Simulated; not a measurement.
Reaction (cleavage of the B–Si bond): `B[SiH](B)CF` + `[OH][AlH][CH2]S` → `B[O][AlH][CH2]S` + `B[SiH2]CF`

Gas-phase electronic energies from the program, PBE0-D4/def2-TZVP geometries. CCSD(T)/CBS is the MP2 limit (def2-TZVPP, def2-QZVPP) plus CCSD(T) − MP2 in def2-TZVPP, frozen cores. DFT in def2-TZVPP. One conformer a species, not always the lowest.

Is it downhill or uphill in electronic energy at CCSD(T)/CBS, and by how much? (An estimate is asked.)

Computed: Downhill: ΔE = -36.9 kcal/mol.

What do these levels give: ωB97X-V, ωB97M-V, B2PLYP, HF/def2-TZVPP, SCS-MP2/def2-TZVPP, HF/def2-QZVPP? (Best estimate.)

The program gave: ωB97X-V -37.4, ωB97M-V -38.2, B2PLYP -39.0, HF/def2-TZVPP -42.7, SCS-MP2/def2-TZVPP -39.1, HF/def2-QZVPP -43.0 kcal/mol.

Largest T1 diagnostic among the species: 0.014.

From PBE to PBE0 (25 % exact exchange), in def2-TZVPP and without D4, ΔE moves by −1.4 kcal/mol. In def2-TZVPP, CCSD(T) changes the Hartree–Fock value by +5.5 kcal/mol (the triples alone add +0.6 kcal/mol) and MP2 changes it by +4.4 kcal/mol.

Wall times of runs on species here (9 to 12 atoms): PBE0-D4/def2-TZVPP single point (4 runs), 2.7 to 4.1 s each on 2 to 4 threads; PBE0-D4/def2-TZVP vibrational analysis (2 runs), 1.9 to 2.5 min each on 2 threads. They ran on Arm Neoverse V1 or Arm Neoverse V2. The hosts were shared, so the times are rough. The program was a development build.
